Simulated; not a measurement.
Species: the lutetium ion Lu+. Configuration: [Kr] 4d10 4f14 5s2 5p4 6s2 6p2 (not the ground configuration).

Method: scalar-relativistic Kohn-Sham, PBE, spin-polarised, spherical densities, point nucleus; open shells are filled with parallel spins first (spin-orbit coupling, left out, can overturn this in heavy ions); computed with a radial shooting solver on a logarithmic mesh with Libxc functionals.

Energy parts (eV):
part                      energy
total                 -396208.37
kinetic                433001.74
electron-nucleus      -974915.41
Hartree                153850.60
exchange-correlation    -8145.30

Orbitals (lengths in bohr, moments of r in powers of bohr; <r^-3> diverges for s and p1/2; r(max) is where P^2 peaks; r(90%) holds 90 % of the orbital's charge):
| orbital | occ. | eigenvalue (eV) | r(max) | r(90%) | <r^-3> |
|---|---|---|---|---|---|
| 1s up | 1 | -63270.90 | 0.01213 | 0.0351 | - |
| 1s down | 1 | -63270.70 | 0.01213 | 0.0351 | - |
| 2s up | 1 | -10789.58 | 0.06930 | 0.127 | - |
| 2s down | 1 | -10789.48 | 0.06930 | 0.127 | - |
| 2p up | 3 | -9494.038 | 0.05660 | 0.119 | 16860 |
| 2p down | 3 | -9493.875 | 0.05660 | 0.119 | 16860 |
| 3s up | 1 | -2462.639 | 0.1957 | 0.312 | - |
| 3s down | 1 | -2462.550 | 0.1957 | 0.312 | - |
| 3p up | 3 | -2073.922 | 0.1931 | 0.317 | 3700 |
| 3p down | 3 | -2073.812 | 0.1931 | 0.317 | 3700 |
| 3d up | 5 | -1607.638 | 0.1574 | 0.299 | 483.6 |
| 3d down | 5 | -1607.520 | 0.1574 | 0.299 | 483.6 |
| 4s up | 1 | -508.7942 | 0.4461 | 0.687 | - |
| 4s down | 1 | -508.5998 | 0.4462 | 0.687 | - |
| 4p up | 3 | -381.3635 | 0.4672 | 0.740 | 841.7 |
| 4p down | 3 | -381.1522 | 0.4673 | 0.739 | 841.9 |
| 4d up | 5 | -215.2287 | 0.4811 | 0.825 | 92.79 |
| 4d down | 5 | -214.9357 | 0.4811 | 0.823 | 92.94 |
| 5s up | 1 | -84.1702 | 1.037 | 1.64 | - |
| 5s down | 1 | -82.0427 | 1.034 | 1.65 | - |
| 5p up | 3 | -53.3552 | 1.174 | 1.93 | 118.3 |
| 5p down | 1 | -51.1689 | 1.172 | 1.94 | 118.2 |
| 4f up | 7 | -32.8494 | 0.4695 | 1.20 | 14.04 |
| 4f down | 7 | -32.1288 | 0.4687 | 1.18 | 14.25 |
| 5d up | 0 | -17.8757 | 1.544 | 2.94 | 7.006 |
| 5d down | 0 | -16.0555 | 1.565 | 2.96 | 6.737 |
| 6s up | 1 | -15.9425 | 2.611 | 4.11 | - |
| 6s down | 1 | -14.4827 | 2.584 | 4.14 | - |
| 6p up | 2 | -9.9439 | 3.171 | 5.08 | 15.30 |
| 6p down | 0 | -8.4643 | 3.183 | 5.24 | 15.19 |
| 7s up | 0 | -4.2631 | 6.091 | 9.16 | - |

The highest occupied level is 6p up at -9.944 eV. The configuration is held as typed, so some empty levels lie below it. Summed over all electrons, <r^2> = 73.00 bohr^2, which gives a Langevin (diamagnetic) susceptibility term of -57.8 x 10^-6 cm^3/mol. Spin moment in Bohr magnetons: 4. The density falls to 0.001 e/bohr^3 at r = 5.03 bohr.

The calculation behind this needed 0.34 s of wall time on one thread (processor not recorded).
